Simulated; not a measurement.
Species: Nd+. Configuration: [Kr] 4d10 4f4 5s1.75 5p6 6s1 6p0.25 (fractional occupations, a model configuration). Method: scalar-relativistic Kohn-Sham, revPBE, spin-unpolarised, spherical densities, finite nucleus; Fermi nuclear charge, rms radius 4.9123 fm; computed with a radial shooting solver on a logarithmic mesh with Libxc functionals.

Normalised radial functions P(r) = r R(r), r in bohr:

```
   r/bohr * 4f, o 6p (the largest magnitude, 0.956, reaches the edge; | marks zero, & curves that meet)
 0.002251                             &
 0.003125                             &
 0.004338                             &
 0.006022                             &
  0.00836                             &
  0.01161                             &
  0.01624                             *o
  0.02254                             *o
   0.0313                             *o
  0.04344                             * o
  0.06031                             * o
  0.08372                             |&
   0.1172                            o| *
   0.1626                           o |    *
   0.2258                           o |         *
   0.3134                             o               *
   0.4351                             |   o                  *
   0.6039                             |  o                       *
   0.8451                           o |                         *
    1.173                       o     |                    *
    1.629                        o    |             *
    2.261                             | o     *
    3.138                             |   *      o
    4.392                             | *            o
    6.097                             *          o
    8.463                             *    o
    11.75                             *o
    16.31                             &
    22.64                             &
```

4f: eigenvalue -9.196 eV, 0 radial nodes, <r> = 1.08 bohr, 90 % of the charge inside 1.91 bohr. 6p: eigenvalue -5.589 eV, 4 radial nodes at r = 0.102, 0.302, 0.754, 2.08 bohr, <r> = 5.01 bohr, 90 % of the charge inside 7.27 bohr.

Cost: the calculation behind this took 0.16 s (wall time) on one thread (processor not recorded).
